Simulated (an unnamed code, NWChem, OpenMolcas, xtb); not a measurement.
## A ladder of methods for CH3F3Si (methyltrifluorosilane)

The species is CH3F3Si (8 atoms), meant as a singlet with charge 0. SMILES: `C[Si](F)(F)F`. The coordinates come from a PBE0-D4/def2-TZVP relaxation.

Each level gives the dipole moment (D). The values are calculated.

| level | kind | program | value (D) | CPU time |
| --- | --- | --- | --- | --- |
| GFN2-xTB | semi-empirical | xtb | 2.58 | – |
| HF/6-31G* (spherical functions) | Hartree–Fock | unnamed code | 2.47 | 3.1 s |
| SVWN5/6-31G* (spherical functions) | LDA | OpenMolcas | 2.33 | – |
| BLYP/6-31G* (spherical functions) | GGA | NWChem | 2.20 | – |
| TPSS/6-31G* (spherical functions) | meta-GGA | NWChem | 2.18 | – |
| B3LYP/6-31G* (spherical functions) | global hybrid | NWChem | 2.30 | – |
| PBE0/6-31G* (spherical functions) | global hybrid | NWChem | 2.34 | – |
| CAM-B3LYP/6-31G* (spherical functions) | range-separated hybrid | NWChem | 2.32 | – |

The values span 2.18 to 2.58 D. Magnitudes only. CPU times are rough (shared hosts, several kinds of processor): they show what a rung costs within a factor of a few.

Hardware for the timed runs behind this: one thread of various AMD EPYC, Arm Neoverse and Intel Xeon processors. The machines were shared, and the unnamed code was a development build.
